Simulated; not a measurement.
`BCB(C)O` + `[CH3][GeH2][CH]=[Se]` → `CB(O)C=[Se]` + `B[CH2][GeH2][CH3]`  (redistribution)

Calculated with an electronic-structure code (gas phase, PBE0-D4/def2-TZVP geometries, no zero-point term in ΔE). CBS: MP2 limit from def2 TZ/QZ plus the TZ coupled-cluster correction, frozen cores. DFT in def2-TZVPP. For Ge, Se outer-core shells are correlated without core-valence functions, which leaves a few kJ/mol of doubt a bond. Scalar relativity is left out up to krypton. Each species was taken in one conformer, which may not be the lowest.

Problem. Is it downhill or uphill in electronic energy at CCSD(T)/CBS, and by how much? (Best estimate.)

Solution. Computed: Downhill: ΔE = -25.4 kJ/mol.

Problem. What do these levels give: ωB97X-V, ωB97M-V, B2PLYP, PBE, HF/def2-TZVPP, CCSD/def2-TZVPP? (An estimate is asked.)

Solution. The program gave: ωB97X-V -20.9, ωB97M-V -23.4, B2PLYP -24.2, PBE -28.1, HF/def2-TZVPP -13.6, CCSD/def2-TZVPP -23.2 kJ/mol.

Largest T1 diagnostic among the species: 0.014.

In def2-TZVPP, CCSD(T) changes the Hartree–Fock value by −11.8 kJ/mol (the triples alone add −2.2 kJ/mol) and MP2 changes it by −12.7 kJ/mol.

Wall times of runs on species here (10 to 13 atoms): PBE0-D4/def2-TZVPP single point (4 runs), 2.5 to 4.1 s each; CCSD(T)/def2-TZVPP single point (4 runs), 2.9 to 4.6 min each. They ran on 4 threads of Arm Neoverse V1 or Arm Neoverse V2. The hosts were shared with other jobs. The program was a development build.
